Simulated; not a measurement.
Question: Charge is removed step by step from the 2p level of neutral nickel, starting from [Ar] 3d8 4s2. Code: a radial shooting solver on a logarithmic mesh with Libxc functionals. Model: non-relativistic Kohn-Sham, PBE, spin-unpolarised, spherical densities, point nucleus. At the starting occupation the eigenvalue is -840.49 eV. Estimate the energy to remove one whole electron from this level, the eigenvalue at the end, and how far E(n) bends from a straight line.

Answer: Delta-SCF 869.94 eV; final eigenvalue -900.35 eV; the deviation from the straight line is -7.486 eV at 0.5 electron removed, the largest on the grid computed. Slater's transition state (half an electron removed) gives 869.70 eV. Integrating minus the eigenvalue over the occupation (Janak's theorem) gives 869.94 eV. The mean slope of the eigenvalue, de/dn, is 59.9 eV per electron.

Timing: 5 timed runs behind this took 0.1 to 0.11 s of wall time each (median 0.1 s), on one thread (processor not recorded).
